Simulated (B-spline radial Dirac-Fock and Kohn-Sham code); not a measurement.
Kohn-Sham estimates against Dirac-Fock for the levels of Th⁺

System: the Th⁺ ion, configuration [Rn] 6d3 (not the ground configuration).

The density-functional columns are spherical, spin-unpolarised Dirac-Kohn-Sham results without Breit or QED terms: −ε is minus the orbital energy of the initial state and ΔSCF the difference of two total energies. The reference in the last column comes from Dirac-Fock energy differences between relaxed states, corrected for Breit and QED terms. All numbers are from a radial finite-basis atomic code, in eV; a selection of levels is shown. The Kohn-Sham columns are given as differences from the reference. For the 1s level of heavy atoms much of the gap between ΔSCF and the reference is the Breit and QED part, -681.2 eV here; for other levels the error of the functional can be larger.

| level | PBE −ε − DF | PBE ΔSCF − DF | Dirac-Fock |
| --- | --- | --- | --- |
| K (1s) | +13.2 | +758.9 | 109655.8 |
| L1 (2s) | -171.2 | -29.3 | 20491.0 |
| L2 (2p1/2) | -108.2 | +77.8 | 19706.0 |
| L3 (2p3/2) | -148.2 | -2.0 | 16313.4 |
| M1 (3s) | -109.5 | -66.3 | 5204.8 |
| M2 (3p1/2) | -87.9 | -40.9 | 4851.1 |
| M3 (3p3/2) | -89.9 | -49.3 | 4067.0 |
| M4 (3d3/2) | -66.2 | -17.0 | 3506.4 |
| M5 (3d5/2) | -68.9 | -22.0 | 3347.7 |
| N1 (4s) | -65.4 | -45.7 | 1349.6 |
| N2 (4p1/2) | -56.1 | -36.3 | 1190.9 |
| N3 (4p3/2) | -54.8 | -36.8 | 987.1 |
| N4 (4d3/2) | -41.0 | -22.9 | 732.3 |
| N5 (4d5/2) | -40.8 | -23.1 | 694.6 |
| N6 (4f5/2) | -20.3 | -2.1 | 358.2 |
| N7 (4f7/2) | -20.6 | -2.6 | 348.9 |
| O1 (5s) | -25.5 | -15.3 | 311.7 |
| O2 (5p1/2) | -19.9 | -10.1 | 249.1 |
| O3 (5p3/2) | -20.0 | -11.0 | 202.8 |
| O4 (5d3/2) | -8.7 | -0.5 | 107.8 |
| O5 (5d5/2) | -8.6 | -0.7 | 100.9 |
| P1 (6s) | -8.0 | -2.6 | 58.26 |
| P2 (6p1/2) | -4.7 | +0.3 | 38.57 |
| P3 (6p3/2) | -4.4 | +0.2 | 30.52 |
| P4,5 (6d) | -2.2 | +1.2 | 10.03 |

Values without a named source are computed, but for edge energies of neutral atoms, which are taken from tables.
